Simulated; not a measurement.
Stepwise reaction of `C[O][Mo]([OH])([OH])([F])([F])[O]C` with hydrogen fluoride, as a gas-phase model of exchange steps in deposition or etching. ΔE in kJ/mol.

Calculated with an electronic-structure code (gas phase, PBE0-D4/def2-TZVP geometries, no zero-point term in ΔE). CCSD(T)/CBS adds triple-zeta CCSD(T) − MP2 to the extrapolated MP2 energy (def2 sets, frozen cores). This one scheme is used for every species. DFT in def2-TZVPP. B3LYP here is the variant with VWN-RPA as its local correlation; programs differ in this. def2 core potentials past Kr. For Mo outer-core shells are correlated without core-valence functions, which leaves a few kJ/mol of doubt a bond. One conformer a species, not always the lowest.

| step | reaction | PBE-D4 | B3LYP-D4 | ωB97M-V | CCSD(T)/CBS |
| --- | --- | --- | --- | --- | --- |
| 2 | `C[O][Mo]([OH])([F])([F])([F])[O]C` + H–F → `C[O][Mo]([F])([F])([F])([F])[O]C` + H₂O | -26.1 | -25.3 | -24.1 | -13.1 |

**Question.** Give the row of step 1, `C[O][Mo]([OH])([OH])([F])([F])[O]C` + H–F → `C[O][Mo]([OH])([F])([F])([F])[O]C` + H₂O. (Estimate.)

**Answer.** Computed: 
```csv
step,reaction,PBE-D4,B3LYP-D4,ωB97M-V,CCSD(T)/CBS
1,`C[O][Mo]([OH])([OH])([F])([F])[O]C` + H–F → `C[O][Mo]([OH])([F])([F])([F])[O]C` + H₂O,-52.8,-54.7,-56.4,-48.2
```

**Question.** By hand: ΔE of the 2 steps together at CCSD(T)/CBS.

**Answer.** (-48.2) + (-13.1) = -61.3 kJ/mol, or -30.7 kJ/mol a step.

In ΔE each step is higher than the one before. All are downhill at CCSD(T)/CBS. PBE-D4 differs from CCSD(T)/CBS by -13.0 to -4.6 kJ/mol a step. Only this route is followed, and other bonds may react first. Isolated molecules leave out the surface, adducts and barriers. Largest T1 diagnostic: 0.024.

Wall times of runs on species here (2 to 17 atoms): PBE0-D4/def2-TZVPP single point (5 runs), 0.15 to 11 s each on 2 to 5 threads, plus one NVIDIA H100 GPU for 3 of the runs; PBE0-D4/def2-TZVP vibrational analysis (4 runs), 0.8 s to 4.4 min each on 2 to 5 threads, plus one NVIDIA H100 GPU for 2 of the runs. The processor was AMD EPYC 7R13 (where recorded). Some hosts and some GPUs were shared, and the program was a development build.
